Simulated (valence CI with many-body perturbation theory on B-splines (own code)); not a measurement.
# Hs102+: electric-dipole lines

Computed by relativistic CI+MBPT: four valence electrons over a frozen Dirac-Fock core [He], a basis of 11 s, 11 p, 9 d, 7 f, 5 g, 2 h, 1 i functions for each j, with the one-electron correlation potential Σ1 (screened to all orders), the two-electron term Σ2, the three-electron term Σ3, Breit, model QED; selected single and double excitations, second order for the rest (own B-spline code, finite nucleus).

No measured spectrum was set against this ion. As an estimate, large intervals hold to a few tenths of a per cent, small ones and those within an open d or f shell to about a per cent. Among the levels kept, up to 270 cm⁻¹ of a level comes from second order outside the variational space, and about a tenth of that is noise between levels of different J, which matters for small intervals.

Lines 101 to 150 of 206 in falling wavelength, among levels below 2678.7 Ry, chosen from the strongest by gf and those to the six lowest levels. Wavelengths and rates use the calculated energies. Electric multipoles are in the length gauge, E1 and E2 with the static RPA response of the core. Weak lines are less certain than strong ones. Lines between different terms over intervals too small for the method are left out, as are lines whose strength nearly cancels. The highest levels of a list are the least certain.

Levels are named by their leading jj configuration (3d3/2^4 stands for four electrons in 3d with j = 3/2), which in mixed levels can hold well under half, so a name can repeat and another be missing. Letters in brackets count levels of one name in rising energy.

```tsv
λ vac (Å)	Upper	Lower	A (s⁻¹)	log gf	Branch %
1.444	(2s 2p3/2^3) J=2	(2p1/2^2 2p3/2^2) J=2	3.32e+12	-2.28	0.6
1.437	(2s 2p3/2^3) J=1	(2p1/2^2 2p3/2^2) J=0	2.19e+12	-2.69	0.2
1.428	(2s^2 2p3/2^2) J=0	(2s 2p1/2^2 2p3/2) J=1	6.89e+12	-2.68	50.9
1.421	(2s^2 2p3/2^2) J=2	(2s 2p1/2^2 2p3/2) J=2	3.42e+12	-2.29	26.1
1.418	(2s 2p3/2^3) J=1	(2p1/2^2 2p3/2^2) J=2	5.84e+12	-2.28	0.4
1.391	(2s 2p1/2^2 3s) J=0	(2s 2p1/2 2p3/2^2) J=1 [b]	8.01e+09	-5.63	0.0
1.385	(2s^2 2p1/2 3s) J=1	(2s^2 2p3/2^2) J=2	2.75e+09	-5.63	0.0
1.369	(2s 2p1/2^2 3s) J=1	(2s 2p1/2 2p3/2^2) J=2 [a]	3.39e+09	-5.54	0.0
1.286	(2s 2p1/2^2 3p1/2) J=1	(2s^2 2p3/2^2) J=2	2.73e+08	-6.69	0.0
1.281	(2s 2p1/2 2p3/2^2) J=2 [a]	(2s^2 2p1/2 2p3/2) J=2	3.34e+12	-2.39	1.7
1.280	(2s 2p1/2 2p3/2^2) J=2 [a]	(2s^2 2p1/2 2p3/2) J=1	1.92e+14	-0.63	95.5
1.276	(2s 2p1/2 2p3/2^2) J=3	(2s^2 2p1/2 2p3/2) J=2	1.88e+14	-0.49	99.3
1.267	(2p1/2^2 2p3/2^2) J=2	(2s 2p1/2^2 2p3/2) J=1	5.69e+14	-0.16	48.8
1.265	(2s 2p3/2^3) J=2	(2s^2 2p3/2^2) J=2	5.85e+14	-0.15	97.8
1.264	(2p1/2 2p3/2^3) J=1	(2s 2p1/2 2p3/2^2) J=1 [b]	2.45e+14	-0.75	13.7
1.263	(2p1/2 2p3/2^3) J=1	(2s 2p1/2 2p3/2^2) J=1 [a]	8.30e+14	-0.22	46.3
1.263	(2p1/2 2p3/2^3) J=1	(2s 2p1/2 2p3/2^2) J=2 [b]	1.63e+14	-0.93	9.1
1.263	(2p1/2 2p3/2^3) J=2	(2s 2p1/2 2p3/2^2) J=1 [b]	2.11e+14	-0.60	11.9
1.262	(2p1/2 2p3/2^3) J=2	(2s 2p1/2 2p3/2^2) J=1 [a]	1.88e+14	-0.65	10.6
1.262	(2p1/2 2p3/2^3) J=2	(2s 2p1/2 2p3/2^2) J=2 [b]	1.08e+15	0.11	60.7
1.259	(2s 2p3/2^3) J=1	(2s^2 2p3/2^2) J=0	3.85e+14	-0.56	27.0
1.259	(2p1/2 2p3/2^3) J=1	(2s 2p1/2 2p3/2^2) J=0	1.94e+14	-0.86	10.8
1.257	(2s 2p1/2^2 2p3/2) J=1	(2s^2 2p1/2^2) J=0	7.93e+14	-0.25	100.0
1.256	(2s 2p1/2 2p3/2^2) J=0	(2s^2 2p1/2 2p3/2) J=1	6.06e+14	-0.84	99.5
1.253	(2s 2p1/2 2p3/2^2) J=2 [b]	(2s^2 2p1/2 2p3/2) J=2	1.10e+15	0.11	92.0
1.253	(2s 2p1/2 2p3/2^2) J=1 [a]	(2s^2 2p1/2 2p3/2) J=2	9.52e+13	-1.17	8.0
1.253	(2p1/2^2 2p3/2^2) J=0	(2s 2p1/2^2 2p3/2) J=1	1.21e+15	-0.55	100.0
1.252	(2s 2p1/2 2p3/2^2) J=1 [b]	(2s^2 2p1/2 2p3/2) J=2	6.29e+14	-0.35	97.2
1.252	(2s 2p1/2 2p3/2^2) J=2 [b]	(2s^2 2p1/2 2p3/2) J=1	9.36e+13	-0.96	7.9
1.251	(2s 2p1/2 2p3/2^2) J=1 [a]	(2s^2 2p1/2 2p3/2) J=1	1.09e+15	-0.11	91.5
1.251	(2s 2p1/2 2p3/2^2) J=1 [b]	(2s^2 2p1/2 2p3/2) J=1	1.44e+13	-1.99	2.2
1.247	(2p1/2^2 2p3/2^2) J=2	(2s 2p1/2^2 2p3/2) J=2	5.97e+14	-0.16	51.2
1.245	(2s 2p3/2^3) J=1	(2s^2 2p3/2^2) J=2	1.02e+15	-0.15	71.7
1.239	(2p1/2 2p3/2^3) J=2	(2s 2p1/2 2p3/2^2) J=3	2.93e+14	-0.47	16.5
1.236	(2p1/2 2p3/2^3) J=1	(2s 2p1/2 2p3/2^2) J=2 [a]	3.53e+14	-0.62	19.7
1.234	(2p1/2 2p3/2^3) J=2	(2s 2p1/2 2p3/2^2) J=2 [a]	3.07e+12	-2.45	0.2
1.121	(2s 2p1/2^2 3p3/2) J=1	(2p1/2^2 2p3/2^2) J=0	2.92e+10	-4.78	0.0
1.110	(2s 2p1/2^2 3p3/2) J=1	(2p1/2^2 2p3/2^2) J=2	1.44e+11	-4.10	0.0
1.106	(2s^2 2p1/2 3p3/2) J=2	(2s 2p1/2 2p3/2^2) J=1 [b]	1.90e+10	-4.76	0.0
1.106	(2s^2 2p1/2 3p3/2) J=1	(2s 2p1/2 2p3/2^2) J=1 [b]	1.27e+10	-5.16	0.0
1.106	(2s^2 2p1/2 3p3/2) J=2	(2s 2p1/2 2p3/2^2) J=1 [a]	5.91e+09	-5.27	0.0
1.105	(2s^2 2p1/2 3p3/2) J=2	(2s 2p1/2 2p3/2^2) J=2 [b]	2.32e+10	-4.67	0.0
1.105	(2s^2 2p1/2 3p3/2) J=1	(2s 2p1/2 2p3/2^2) J=1 [a]	1.44e+10	-5.10	0.0
1.102	(2s^2 2p1/2 3p3/2) J=1	(2s 2p1/2 2p3/2^2) J=0	1.49e+10	-5.09	0.0
1.088	(2s^2 2p1/2 3p3/2) J=2	(2s 2p1/2 2p3/2^2) J=3	8.81e+10	-4.11	0.1
1.084	(2s^2 2p1/2 3p3/2) J=2	(2s 2p1/2 2p3/2^2) J=2 [a]	4.63e+09	-5.39	0.0
1.084	(2s^2 2p1/2 3p3/2) J=1	(2s 2p1/2 2p3/2^2) J=2 [a]	9.94e+10	-4.28	0.1
1.047	(2s 2p1/2^2 3d3/2) J=2	(2s 2p1/2 2p3/2^2) J=1 [b]	5.30e+09	-5.36	0.0
1.047	(2s 2p1/2^2 3d3/2) J=1	(2s 2p1/2 2p3/2^2) J=1 [a]	1.56e+10	-5.11	0.0
1.045	(2s^2 2p1/2 3d3/2) J=1	(2s^2 2p3/2^2) J=0	6.70e+09	-5.48	0.0
```

The run behind this took 2.8 min of wall time on one thread of Arm Neoverse V2. The host was shared, so the time is rough.
